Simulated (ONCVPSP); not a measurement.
Po (Z = 84): one change to an ONCV potential, before and after

ONCVPSP 4.0.1 input, shortened (lines: element, Z, core and valence counts, functional; n l f; lmax; l rc ep ncon nbas qcut; lloc lpopt rc5 dvloc0; l nproj debl; icmod fcfact rcfact), PBE, scalar-relativistic:

```
  Po 84.00   12    3        4      upf
    1    0    2.00
    2    0    2.00
    2    1    6.00
    3    0    2.00
    3    1    6.00
    3    2   10.00
    4    0    2.00
    4    1    6.00
    4    2   10.00
    4    3   14.00
    5    0    2.00
    5    1    6.00
    5    2   10.00
    6    0    2.00
    6    1    4.00
    2
    0    1.85    0.00    3    8    3.30
    1    2.55    0.00    5    8    2.60
    2    1.40    0.00    3    8   13.00
    4    2    1.05    2.00
    0    1    3.30
    1    2    2.00
    2    3    2.10
    1    0.45    0.00
```

All-electron outer shells of the reference configuration (PBE, scalar-relativistic, ld1.x):

```tsv
shell	level (eV)	outermost node (bohr)	outermost maximum (bohr)
5s	-171.91	0.43	0.76
5p	-106.19	0.47	0.83
5d	-33.23	0.50	0.99
6s	-16.91	0.96	1.79
6p	-5.62	1.11	2.30
```

Change: p: debl 4.9.

Cutoffs: the cutoffs (Ha) at which the residual kinetic energy of the hardest occupied pseudo-wave falls to 1 and 0.1 mHa per electron; they do not see the model core or the augmentation charge, which bear on the density cutoff. Errors are all-electron minus pseudo energies relative to the spin-unpolarised reference configuration.

**Question.** How do hardness, ghosts and transferability respond?

**Answer.** The potential gets neither clearly harder nor softer (39 Ha and 59 Ha → 39 Ha and 59 Ha); both files keep a bound ghost (s); the lowest positive-energy flag moves from p at 48.6 eV to p at 99.5 eV; of the 4 tests that both files solve, the error grows in 0 and shrinks in 4 by more than 15 % and 0.3 meV (median size 10.1 → 7.6 meV).

```csv
quantity,base,changed
"cutoff, loose",39 Ha,39 Ha
"cutoff, tight",59 Ha,59 Ha
bound ghosts,s,s
GHOST(+) flags under 300 eV,p at 48.6 eV,p at 99.5 eV
"error for 5d10 6s2 6p3, meV [ΔE 9.21 eV]",-4.5,-3.8
"error for 5d10 6s2 6p2, meV [ΔE 26.21 eV]",-14,-11
"error for 5d10 6s2 6p1, meV [ΔE 51.71 eV]",-32,-27
"error for 5d10 6s1 6p4, meV [ΔE 21.36 eV]",-6.3,-3.9
s: phases at 1.88 bohr within 0.05 rad from the reference energy up to (Ha; the scan ends near 5),1.8,1.8
p: phases at 2.58 bohr within 0.05 rad from the reference energy up to (Ha; the scan ends near 5),2.5,1.9
d: phases at 1.42 bohr within 0.05 rad from the reference energy up to (Ha; the scan ends near 5),to the end of the scan,to the end of the scan
"rms error of d²Exc/dni dnj with the model core, mHa",0.55,0.55
```

 A true bound ghost makes a file unfit for plane-wave use even where its test errors are small: the radial tests pick states by their node count and pass the ghost by.

The phases are scanned on a grid, which can step over a narrow ghost, so a range of agreement may be shorter than given.

Time and hardware: of two timed runs behind this, the shorter took 5.5 s of wall time and the longer 5.8 s, on one thread (processor not recorded).
